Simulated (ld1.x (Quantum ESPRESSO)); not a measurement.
**Building the TM potential for radium (LDA (PZ), scalar-relativistic).**

- Element: radium (Ra)
- Generator: ld1.x (Quantum ESPRESSO) 7.5
- Type: norm-conserving Troullier–Martins (Kleinman–Bylander form)
- Functional: LDA (PZ)
- Relativity: scalar-relativistic
- Frozen core: [Xe] 4f14 5d10
- Valence charge: 10
- Reference configuration: 6s2 6p6 6d0.5 7s1.5 7p0
- Partial waves: 6s (bound): rc 2.24 bohr; 6p (bound): rc 4.26 bohr; 6d (bound): rc 5.10 bohr
- Local potential: the d channel
- Core correction: Bessel-smoothed model core, default radius (core density twice the valence density)

Occupied shells without a wave of their own: 7s. They enter only through the test configuration that unscreens the potential, and ld1.x also counts them in the model core charge.

* Cutoffs needed: 30 Ry and 45 Ry (the cutoffs (Ry, on a coarse ladder) from which the occupation-weighted sum of valence levels, in a spherical-Bessel basis at the reference potential, stays within 10 and 1 mRy of its value at 400 Ry)
* Ghost test: no extra level below or beside the all-electron valence levels (s, p, d, f tested) (spherical-Bessel basis up to 400 Ry, 20 bohr box)
* Largest excitation error: -1589 meV (all-electron minus pseudo) for 6s2 6p6 6d0 7s0 7p0, out of 7 test configurations

The potential misses its own reference levels by up to 0.4 eV. ld1.x takes every shell without a wave as core, so the model core holds the 7s electrons as well and exchange and correlation see them twice. This cancels in the reference configuration, but the file is broken for other ones, and its errors say nothing about a proper core correction.

The run behind this took 3.4 s (wall time) on one thread (processor not recorded).
